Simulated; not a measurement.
Values are calculated unless marked as measured or tabulated.
Question: All-electron atom: Mc in [Rn] 5f14 6d10 7s2 7p3 (a chosen configuration; the ground configuration is not known). Code: a radial shooting solver on a logarithmic mesh with Libxc functionals. Model: Dirac Kohn-Sham, LDA (Slater exchange, Perdew-Wang correlation), spin-unpolarised, spherical densities, point nucleus; open shells are shared between the two j in proportion to 2j + 1. Some entries of the table are withheld. Estimate them.

orbital  occ.  eigenvalue (eV)  <r^2> (bohr^2)  r(max) (bohr)
1s1/2       2        -208043.4       0.0001250       0.004776
2s1/2       2        -42885.38        0.001771        0.03248
2p1/2       2        -41535.31             (1)        0.02080
2p3/2       4        -28790.58             (2)        0.03351
3s1/2       2        -11554.32         0.01186        0.09434
3p1/2       2        -10966.47         0.01037        0.08583
3p3/2       4        -7866.241         0.01640         0.1104
3d3/2       4        -7069.373         0.01196        0.08317
3d5/2       6        -6564.146         0.01345        0.08901
4s1/2       2        -3347.578         0.05346         0.2095
4p1/2       2        -3072.194         0.05197         0.2043
4p3/2       4        -2180.539         0.07607         0.2491
4d3/2       4        -1790.797         0.07180         0.2350
4d5/2       6        -1652.875         0.07847         0.2462
4f5/2       6        -1142.085         0.06651         0.2002
4f7/2       8        -1101.133         0.06940         0.2049
5s1/2       2        -896.7835          0.2046         0.4161
5p1/2       2        -774.9032          0.2124         0.4201
5p3/2       4        -513.4186          0.3066         0.5033
5d3/2       4        -347.4730          0.3416         0.5177
5d5/2       6        -311.6533          0.3736         0.5403
6s1/2       2        -177.3832          0.8218         0.8152
6p1/2       2        -132.4618          0.9308            (3)
5f5/2       6              (4)          0.4901         0.5732
5f7/2       8              (5)          0.5135         0.5852
6p3/2       4         -74.1203           1.446            (6)
6d3/2       4         -24.3082           2.304          1.218
6d5/2       6         -19.3551           2.663          1.290
7s1/2       2         -18.6922           4.726          1.803
7p1/2       1          -8.7928           7.128          2.083
7p3/2       2          -3.5030           15.04          2.884

Answer: 
(1) 2p1/2 <r^2> (bohr^2): 0.001135
(2) 2p3/2 <r^2> (bohr^2): 0.002289
(3) 6p1/2 r(max) (bohr): 0.8536
(4) 5f5/2 eigenvalue (eV): -114.1036
(5) 5f7/2 eigenvalue (eV): -106.1645
(6) 6p3/2 r(max) (bohr): 1.045

Run time: the calculation behind this took 0.25 s (wall time) on one thread (processor not recorded).
